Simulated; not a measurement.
`CC[NH][GeH3]` + H–F → `[F][GeH3]` + `CCN` at 500 K and 1 bar (ligand exchange at a Ge–N bond).

Gas-phase electronic energies from the program, PBE0-D4/def2-TZVP geometries. CBS: MP2 limit from def2 TZ/QZ plus the TZ coupled-cluster correction, frozen cores. This one scheme is used for every species. For Ge outer-core shells are correlated without core-valence functions, which leaves a few kJ/mol of doubt a bond. Scalar relativity is left out up to krypton. Each species was taken in one conformer, which may not be the lowest.

```json
{"species": "`CC[NH][GeH3]`", "CCSD(T)/CBS energy (Eh)": "-2212.32878", "H − E (kJ/mol)": "324.6", "S (J/(mol·K))": "407.9"}
{"species": "H–F", "CCSD(T)/CBS energy (Eh)": "-100.39570", "H − E (kJ/mol)": "39.4", "S (J/(mol·K))": "188.7"}
{"species": "`[F][GeH3]`", "CCSD(T)/CBS energy (Eh)": "-2177.72589", "H − E (kJ/mol)": "90.4", "S (J/(mol·K))": "283.2"}
{"species": "`CCN`", "CCSD(T)/CBS energy (Eh)": "-135.01652", "H − E (kJ/mol)": "275.2", "S (J/(mol·K))": "315.2"}
```

H − E and S are ideal-gas, rigid-rotor, harmonic terms from PBE0-D4/def2-TZVP, for one conformer and one mirror image of each species. 1 Eh = 2625.50 kJ/mol, R = 8.31446 J/(mol·K).

Question: By hand: ΔE, ΔH, ΔS and ΔG.

Answer: ΔE = (-2177.72589) + (-135.01652) − (-2212.32878) − (-100.39570) = -0.01793 Eh = -47.1 kJ/mol. Δ(H − E) = 90.4 + 275.2 − 324.6 − 39.4 = 1.6, so ΔH = -45.5 kJ/mol. ΔS = 283.2 + 315.2 − 407.9 − 188.7 = 1.8 J/(mol·K). ΔG = -45.5 − 500 × (1.8)/1000 = -46.4 kJ/mol.

Question: By hand: the equilibrium constant, and the temperature at which ΔG would vanish if ΔH and ΔS stayed fixed.

Answer: log₁₀ K = −ΔG/(RT ln 10) = 4.8. ΔH and −TΔS have one sign here, so there is no such temperature. One of them is within its doubt of zero, so this could turn.

The number of gas molecules stays the same, so ΔS is small and ΔH decides. A doubt of 5 kJ/mol in ΔE shifts log₁₀ K by 0.5 here. Other conformers and mirror images would add mixing entropy, several J/(mol·K) or more a flexible species. These are equilibria of isolated gas molecules and say nothing of rates. Largest T1 diagnostic: 0.012 (customary marks: 0.02 for closed shells, 0.045 for open ones).

Wall times of runs on species here (2 to 13 atoms): PBE0-D4/def2-TZVP relaxation (4 runs), 0.76 to 21 s each on 2 threads, plus one NVIDIA H100 GPU for one of the runs; PBE0-D4/def2-TZVP vibrational analysis (4 runs), 1.2 to 75 s each on 2 threads, plus one NVIDIA H100 GPU for one of the runs. The processor was AMD EPYC 7R13 (where recorded). Some hosts and some GPUs were shared with other jobs. The program was a development build.
